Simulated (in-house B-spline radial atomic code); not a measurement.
Ionisation energies along the 43-electron series, configuration 1s2 2s2 2p6 3s2 3p6 3d10 4s2 4p6 4d3/2(4) 4d5/2(3), as differences of self-consistent energies. Dirac energy differences include first-order Breit, QED and recoil terms. NIST's values go from ground level to ground level; the uncertainty of those that are theory runs from under 0.1 % in few-electron ions to several per cent in heavy many-electron ones. Computed with a radial B-spline atomic code at the basis-set limit: Dirac-Hartree-Fock, jj configuration that fills j = l - 1/2 first, finite nuclei.

For ions that NIST doesn't list, the configuration is carried over from the isoelectronic series.

A number in brackets counts the electrons of a j subshell.

```json
{"ion": "Mt66+", "configuration after": "[Kr] 4d3/2(4) 4d5/2(2)", "ionisation energy (eV)": "4737.7", "IE/(q+1)² (eV)": "1.0554", "-ε less Coulomb ΔSCF (eV)": "1.396", "Breit and QED recoil part (eV)": "-3.6554", "tabulated value (eV)": "4740", "tabulated kind": "tabulated theory", "computed minus tabulated (eV)": "-2"}
{"ion": "Ds67+", "configuration after": "[Kr] 4d3/2(4) 4d5/2(2)", "ionisation energy (eV)": "4867.9", "IE/(q+1)² (eV)": "1.0527", "-ε less Coulomb ΔSCF (eV)": "1.3966", "Breit and QED recoil part (eV)": "-3.8119", "tabulated value (eV)": "4870", "tabulated kind": "tabulated theory", "computed minus tabulated (eV)": "-2"}
{"ion": "Rg68+", "configuration after": "[Kr] 4d3/2(4) 4d5/2(2)", "ionisation energy (eV)": "4999.8", "IE/(q+1)² (eV)": "1.0502", "-ε less Coulomb ΔSCF (eV)": "1.3971", "Breit and QED recoil part (eV)": "-3.9726", "tabulated value (eV)": "-", "tabulated kind": "-", "computed minus tabulated (eV)": "-"}
{"ion": "Cn69+", "configuration after": "[Kr] 4d3/2(4) 4d5/2(2)", "ionisation energy (eV)": "5133.4", "IE/(q+1)² (eV)": "1.0476", "-ε less Coulomb ΔSCF (eV)": "1.3975", "Breit and QED recoil part (eV)": "-4.1376", "tabulated value (eV)": "-", "tabulated kind": "-", "computed minus tabulated (eV)": "-"}
{"ion": "Fl71+", "configuration after": "[Kr] 4d3/2(4) 4d5/2(2)", "ionisation energy (eV)": "5406.0", "IE/(q+1)² (eV)": "1.0428", "-ε less Coulomb ΔSCF (eV)": "1.3982", "Breit and QED recoil part (eV)": "-4.4803", "tabulated value (eV)": "-", "tabulated kind": "-", "computed minus tabulated (eV)": "-"}
{"ion": "Mc72+", "configuration after": "[Kr] 4d3/2(4) 4d5/2(2)", "ionisation energy (eV)": "?", "IE/(q+1)² (eV)": "?", "-ε less Coulomb ΔSCF (eV)": "?", "Breit and QED recoil part (eV)": "?", "tabulated value (eV)": "-", "tabulated kind": "-", "computed minus tabulated (eV)": "-"}
{"ion": "Lv73+", "configuration after": "[Kr] 4d3/2(4) 4d5/2(2)", "ionisation energy (eV)": "?", "IE/(q+1)² (eV)": "?", "-ε less Coulomb ΔSCF (eV)": "?", "Breit and QED recoil part (eV)": "?", "tabulated value (eV)": "-", "tabulated kind": "-", "computed minus tabulated (eV)": "-"}
{"ion": "Ts74+", "configuration after": "[Kr] 4d3/2(4) 4d5/2(2)", "ionisation energy (eV)": "5828.0", "IE/(q+1)² (eV)": "1.0361", "-ε less Coulomb ΔSCF (eV)": "1.3987", "Breit and QED recoil part (eV)": "-5.0266", "tabulated value (eV)": "-", "tabulated kind": "-", "computed minus tabulated (eV)": "-"}
{"ion": "Og75+", "configuration after": "[Kr] 4d3/2(4) 4d5/2(2)", "ionisation energy (eV)": "5972.2", "IE/(q+1)² (eV)": "1.034", "-ε less Coulomb ΔSCF (eV)": "1.3987", "Breit and QED recoil part (eV)": "-5.2176", "tabulated value (eV)": "-", "tabulated kind": "-", "computed minus tabulated (eV)": "-"}
```

Task: Fill in the row of Mc72+.

Result: ionisation energy (eV): 5544.9; IE/(q+1)² (eV): 1.0405; -ε less Coulomb ΔSCF (eV): 1.3984; Breit and QED recoil part (eV): -4.658.

Task: Fill in the row of Lv73+.

Result: ionisation energy (eV): 5685.6; IE/(q+1)² (eV): 1.0383; -ε less Coulomb ΔSCF (eV): 1.3986; Breit and QED recoil part (eV): -4.8402.

Time and hardware: 18 timed runs behind this needed 0.33 to 0.59 s of wall time each (median 0.54 s), on one thread (processor not recorded).
